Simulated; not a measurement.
Reaction (atomization): `[F][Zn][CH2][SeH]` → C• + F• + 3 H• + Se• + Zn (atom)

Isolated molecules relaxed with PBE0-D4/def2-TZVP; ΔE leaves out vibrations. CCSD(T)/CBS adds triple-zeta CCSD(T) − MP2 to the extrapolated MP2 energy (def2 sets, frozen cores). This one scheme is used for every species, atoms too. DFT in def2-TZVPP. Open shells (•) are unrestricted, without spin–orbit coupling. Spin–orbit coupling would lower the free atoms: a little for C, F; clearly for Se. For Se outer-core shells are correlated without core-valence functions, so the limit isn't a true one: a few kJ/mol of doubt a bond, and 10 to 20 or more in all where bonds break to atoms. Scalar relativity is left out up to krypton. Each species was taken in one conformer, which may not be the lowest.

Question: What is ΔE at CCSD(T)/CBS? (Best estimate.)

Answer: Computed: +495.4 kcal/mol.

Question: What do these levels give: LDA (SPW92), revPBE-D4, B2PLYP, PBE0, r2SCANh, HF/def2-SVP, MP2/def2-SVP, CCSD(T)/def2-SVP, HF/def2-TZVPP, MP2/def2-TZVPP, SCS-MP2/def2-TZVPP, MP2/def2-QZVPP? (Best estimate.)

Answer: The calculation gave: LDA (SPW92) 576.3, revPBE-D4 487.6, B2PLYP 484.3, PBE0 488.8, r2SCANh 491.5, HF/def2-SVP 340.9, MP2/def2-SVP 471.1, CCSD(T)/def2-SVP 457.8, HF/def2-TZVPP 339.4, MP2/def2-TZVPP 494.3, SCS-MP2/def2-TZVPP 486.0, MP2/def2-QZVPP 504.1 kcal/mol.

Largest T1 diagnostic among the species: 0.017.

From r2SCAN to r2SCAN0 (25 % exact exchange), in def2-TZVPP and without D4, ΔE moves by −11.8 kcal/mol: exact exchange takes away binding that semilocal exchange gives to molecules. At CCSD(T), def2-SVP lies −37.6 kcal/mol from the extrapolated value and def2-TZVPP −15.7 kcal/mol: correlation converges slowly with the basis, and small sets miss more of it in the bonded molecule than in its fragments.

For atomizations the MP2-based limit and the directly extrapolated one differ by several kJ/mol either way, and by 10 to 25 for some Ge, Se and Sn compounds, so smaller differences from it don't rank the levels.

Wall-clock times of runs on species here (7 atoms): revPBE-D4/def2-TZVPP single point, 2.4 s; PBE-D4/def2-TZVPP single point, 2.9 s; PBE0-D4/def2-TZVPP single point, 3.1 s; PBE0-D4/def2-TZVP relaxation, 33 s; PBE0-D4/def2-TZVP vibrational analysis, 2.5 min. They ran on 4 threads (processor not recorded). The program was a development build.
